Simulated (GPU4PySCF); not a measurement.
**Exercise with solution: oscillator strength and radiative lifetime**

Zr(Cp)2(Me)2 (C12H16Zr), SMILES [Zr+2]([CH3])[CH3].c1cc[cH-]c1.c1c[cH-]cc1 (of its parts, which are bonded in the computed structure), neutral, multiplicity 1.

Geometry optimised at ωB97M-D3(BJ)/def2-TZVP. The spin state was assumed, not searched. The isomer is the one that the SMILES or the coordinates give; other isomers of the formula were not compared. The def2 effective core potentials stand for the cores of Zr; spin–orbit coupling is left out.

TDDFT-PBE/def2-SVPD (GPU4PySCF) puts the first singlet state with f over 0.02 at 4.13 eV (vertical), with the transition dipole (0.157, 0.036, -0.428) in atomic units.

### Question
Find the oscillator strength, the wavelength and the radiative lifetime that this transition would have in vacuum if emission retraced absorption.

### Answer

|μ|² = 0.2091 au, so |μ| = 1.16 D. ΔE = 4.13/27.211 = 0.1518 hartree. f = (2/3) ΔE |μ|² = 0.021 (the program prints 0.021).
λ = 1239.84/4.13 = 300 nm; ν = 33311 cm⁻¹.
Einstein's coefficient A = 0.6670 ν² f s⁻¹ (ν in cm⁻¹) = 1.6e7 s⁻¹, so τ = 1/A = 64 ns. This state is S3; the lower singlets have f = 0.000, 0.009. The figure is the radiative limit of this one transition; relaxation, internal conversion, crossing to triplets and a medium change what is measured.
